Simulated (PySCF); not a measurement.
Finite-field polarisability of Br²⁺ (bromine, charge +2)

[Ar] 3d10 4s2 4p3, high-spin 4S determinant. Computed with PySCF 2.14 in aug-cc-pVQZ-PP with ECP10MDF, with scalar relativity through the core potential. Frozen: 3s2 3p6 3d10. Energy changes in a uniform field (μhartree):

```json
{"axis": "x", "F (au)": "0.0049", "HF": "-100.768", "MP2": "-99.250", "CCSD": "-99.297", "CCSD(T)": "-99.290"}
{"axis": "x", "F (au)": "0.0098", "HF": "-403.119", "MP2": "-397.049", "CCSD": "-397.241", "CCSD(T)": "-397.211"}
```

Task: Derive α along x at CCSD(T) from the two fields.

Result: With ΔE = −αF²/2 − γF⁴/24, α = −(16 ΔE(F) − ΔE(2F))/(6F²) = 8.270 bohr³.

Task: And the mean polarisability at each level?

Result: HF 8.393, MP2 8.267, CCSD 8.271, CCSD(T) 8.270 bohr³.
